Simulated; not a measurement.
Reaction (ligand exchange at a Ga–O bond): `C[O][Ga]([OH])[OH]` + NH₃ → `[NH2][Ga]([OH])[OH]` + CH₃OH

Isolated molecules relaxed with PBE0-D4/def2-TZVP; ΔE leaves out vibrations. CCSD(T)/CBS adds triple-zeta CCSD(T) − MP2 to the extrapolated MP2 energy (def2 sets, frozen cores). This one scheme is used for every species. DFT in def2-TZVPP. B3LYP here is the variant with VWN-RPA as its local correlation; programs differ in this. For Ga outer-core shells are correlated without core-valence functions, which leaves a few kJ/mol of doubt a bond. Scalar relativity is left out up to krypton. One conformer a species, not always the lowest.

`C[O][Ga]([OH])[OH]`:

Cartesian coordinates in Å:
```
C 0.583 -1.350 1.045
O 0.954 -0.366 0.105
Ga -0.213 0.754 -0.608
O -1.919 0.645 -0.134
O 0.319 1.970 -1.785
H 0.845 -2.342 0.660
H 1.133 -1.192 1.979
H -0.488 -1.346 1.275
H -2.475 1.293 -0.573
H 1.261 1.934 -1.964
```

NH₃:

Cartesian coordinates in Å:
```
N 0.094 0.233 -0.129
H 0.699 -0.561 -0.300
H 0.041 0.354 0.875
H -0.833 -0.026 -0.446
```

`[NH2][Ga]([OH])[OH]`:

Z-matrix (Å, degrees):
```
N
Ga 1 1.809
H 1 1.007 2 119.5
H 1 1.006 2 121.6 3 -147.2
O 2 1.777 1 119.2 3 -15.1
O 2 1.785 1 124.8 3 168.4
H 5 0.960 2 112.6 1 -175.7
H 6 0.959 2 114.8 1 -0.3
```

CH₃OH:

Z-matrix (Å, degrees):
```
C
O 1 1.409
H 1 1.097 2 112.4
H 1 1.090 2 107.0 3 -118.5
H 1 1.097 2 112.4 3 123.0
H 2 0.959 1 108.5 3 -61.6
```

(1) Is it downhill or uphill in electronic energy at CCSD(T)/CBS, and by how much? (Estimate.)

(2) What do these levels give: ωB97X-V, ωB97M-V, B2PLYP, r2SCAN, PBE0, B3LYP, HF/def2-TZVPP, MP2/def2-TZVPP, CCSD/def2-TZVPP, CCSD(T)/def2-TZVPP, MP2/def2-QZVPP, SCS-MP2/def2-QZVPP? (An estimate is asked.)

Largest T1 diagnostic among the species: 0.014.

Results:

(1) The program gave: Uphill: ΔE = +14.9 kJ/mol.

(2) The program gave: ωB97X-V 17.6, ωB97M-V 16.3, B2PLYP 19.2, r2SCAN 19.2, PBE0 13.7, B3LYP 17.0, HF/def2-TZVPP 16.8, MP2/def2-TZVPP 20.0, CCSD/def2-TZVPP 18.6, CCSD(T)/def2-TZVPP 20.0, MP2/def2-QZVPP 17.1, SCS-MP2/def2-QZVPP 17.8 kJ/mol.

In def2-TZVPP, CCSD(T) changes the Hartree–Fock value by +3.1 kJ/mol (the triples alone add +1.4 kJ/mol) and MP2 changes it by +3.1 kJ/mol.

Wall-clock times of runs on species here (4 to 10 atoms): PBE0-D4/def2-TZVPP single point (4 runs), 0.46 to 4.5 s each on 2 to 4 threads; CCSD(T)/def2-TZVPP single point (4 runs), 1.6 to 43 s each on 2 to 4 threads, plus one NVIDIA H100 GPU for one of the runs; MP2/def2-QZVPP single point (2 runs), 4.6 to 11 s each on 2 to 4 threads, plus one NVIDIA H100 GPU for one of the runs; CCSD(T)/def2-QZVPP single point (2 runs), 10 to 87 s each on 2 threads. The processor was AMD EPYC 7R13 (where recorded). Some hosts and some GPUs were shared, and the program was a development build.
